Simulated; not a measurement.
System: AlNOH6, charge 0, singlet. AlNOH6 (SMILES N.[OH][AlH2]).
B3LYP-D3(BJ)/def2-TZVP minimum from the program:
```xyz
9

Al    -0.4443    -0.2259     0.5379
H      0.2179    -1.0461     1.7349
H     -1.9527    -0.5637     0.1448
O      0.1121     1.4030     0.2727
H     -0.1185     2.1555     0.8157
N      0.6146    -0.8643    -1.1012
H      1.0486    -0.0045    -1.4328
H      0.0365    -1.2441    -1.8438
H      1.3450    -1.5350    -0.8852
```
Charge 0, spin multiplicity 1.

Total energies in hartree. Open shells are spin-unrestricted; no spin-orbit coupling. Correlated methods leave the cores frozen. No relativity. For partners of very few electrons the exact lower level stands in for a higher one.

```csv
species,HF/cc-pV(T+d)Z,CCSD(T)/cc-pV(T+d)Z,HF/cc-pV(Q+d)Z,CCSD(T)/cc-pV(Q+d)Z,CCSD(T)/cc-pV(D+d)Z,CCSDT(Q)/cc-pV(D+d)Z
1: AlNOH6 (SMILES N.[OH][AlH2]),-374.87189,-375.49194,-374.88625,-375.54509,-375.30998,-375.31169
2: Al (doublet),-241.87908,-241.93131,-241.88044,-241.93374,-241.92191,-241.92229
3: H (doublet),-0.49981,-0.49981,-0.49995,-0.49995,-0.49928,-0.49928
4: O (triplet),-74.81176,-74.97396,-74.81729,-74.99357,-74.90995,-74.91013
5: N (quartet),-54.40069,-54.51471,-54.40372,-54.52482,-54.47850,-54.47866
```

Task: Work out the atomisation energy (electronic, to ground-state atoms) in kJ/mol: take Hartree-Fock from cc-pV(Q+d)Z, extrapolate the CCSD(T) correlation energy as X^-3 (X = 3, 4), and add CCSDT(Q) - CCSD(T) in cc-pV(D+d)Z. 1 hartree = 2625.5 kJ/mol.

Result: 
Species 1: correlation (64·(-0.65884) - 27·(-0.62005))/37 = -0.68715; step -0.00171; E1 = -374.88625 + (-0.68715) + (-0.00171) = -375.57511
Species 2: correlation (64·(-0.05330) - 27·(-0.05223))/37 = -0.05408; step -0.00038; E2 = -241.88044 + (-0.05408) + (-0.00038) = -241.93490
Species 3: correlation (64·(0.00000) - 27·(0.00000))/37 = 0.00000; step +0.00000; E3 = -0.49995 + (0.00000) + (+0.00000) = -0.49995
Species 4: correlation (64·(-0.17628) - 27·(-0.16220))/37 = -0.18655; step -0.00018; E4 = -74.81729 + (-0.18655) + (-0.00018) = -75.00402
Species 5: correlation (64·(-0.12110) - 27·(-0.11402))/37 = -0.12627; step -0.00016; E5 = -54.40372 + (-0.12627) + (-0.00016) = -54.53015
-1·E1 +1·E2 +6·E3 +1·E4 +1·E5 = 1.10634 hartree = 2904.7 kJ/mol.
